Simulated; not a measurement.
Program: an electronic-structure code. Geometries: PBE0-D4/def2-TZVP. ΔE: electronic, gas phase. CBS: MP2 limit from def2 TZ/QZ plus the TZ coupled-cluster correction, frozen cores. DFT in def2-TZVPP. For Ge outer-core shells are correlated without core-valence functions, which leaves a few kJ/mol of doubt a bond. Scalar relativity is left out up to krypton. One conformer a species, not always the lowest.

Consider the isomerisation: `BC[NH][GeH3]` → `B[CH2][GeH2][NH2]`.

CCSD(T)/CBS gives -1.11 eV.

Another level gave -1.00 eV. Which?
A. r2SCAN-D4/def2-TZVPP
B. MP2/def2-TZVPP
C. CCSD(T)/def2-TZVPP
D. PBE/def2-TZVPP

A. r2SCAN-D4 -1.00, CCSD(T)/def2-TZVPP -1.11, PBE -0.90, MP2/def2-TZVPP -1.17 eV.

Largest T1 diagnostic among the species: 0.012.

From PBE to PBE0 (25 % exact exchange), in def2-TZVPP and without D4, ΔE moves by −0.07 eV.

CCSD(T)/CBS has its own doubt, a few kJ/mol and more with outer-core shells, so smaller differences from it don't rank the levels.

Wall times of runs on species here (12 atoms): PBE0-D4/def2-TZVPP single point (2 runs), 3.1 to 3.2 s each; CCSD(T)/def2-TZVPP single point (2 runs), 3.1 to 3.4 min each. They ran on 4 threads of Arm Neoverse V1 or Arm Neoverse V2. The hosts were shared with other jobs. The program was a development build.
